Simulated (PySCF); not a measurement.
Ligands exchanged one at a time, In F-N(CH3)2. Isolated molecules, 0 K electronic values unless said otherwise. One relaxed conformer stands for each flexible species; it need not be the lowest. Strings in code marks are SMILES.

Level of theory: TPSSh-D3(BJ)/def2-TZVP // CAM-B3LYP-D3(BJ)/def2-SVP (PySCF). All candidates: neutral, multiplicity 1. Excitations are Tamm–Dancoff values on a coarser integration grid. The basis has no diffuse functions, so Rydberg states are missing or too high.

The S1 excitation (TDA) comes out as 3.44 eV and the LUMO comes out as -1.01 eV. The brightest of the four lowest singlets (TDA) is 4.35 eV.

### Question
Say which member has these values.
A. `C[N](C)[In]([F])[F]` (C–N–In–F torsion 180°)
B. `C[N](C)[In]([N](C)C)[N](C)C`
C. `C[N](C)[In]([F])[N](C)C` (C–N–In–F torsion 180°, F–In–N–C torsion 180°)

### Answer
B, `C[N](C)[In]([N](C)C)[N](C)C`. The others give `C[N](C)[In]([F])[N](C)C` (C–N–In–F torsion 180°, F–In–N–C torsion 180°): 3.16 eV, -1.63 eV, 4.57 eV; `C[N](C)[In]([F])[F]` (C–N–In–F torsion 180°): 2.99 eV, -2.63 eV, 6.06 eV
